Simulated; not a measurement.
All-electron atom: U+ in [Rn] 5f3 7s2 (the NIST ground configuration). All-electron calculation, Dirac Kohn-Sham, LDA (Slater exchange, Perdew-Zunger correlation), spin-unpolarised, spherical densities, point nucleus; open shells are shared between the two j in proportion to 2j + 1. Program: a radial shooting solver on a logarithmic mesh with Libxc functionals.

X-ray form factor f0, the Fourier transform of the density (f0(0) = 91):

sin(theta)/lambda (1/angstrom)  f0 (electrons)
0.05                                    89.542
0.1                                     85.945
0.15                                    81.542
0.2                                     77.067
0.25                                    72.744
0.3                                     68.661
0.4                                     61.427
0.5                                     55.387
0.6                                     50.243
0.8                                     41.870
1                                       35.452
1.25                                    29.253
1.5                                     24.355
2                                       17.738

The calculation behind this needed 0.29 s on one thread of Arm Neoverse N1. The host was shared with other jobs.
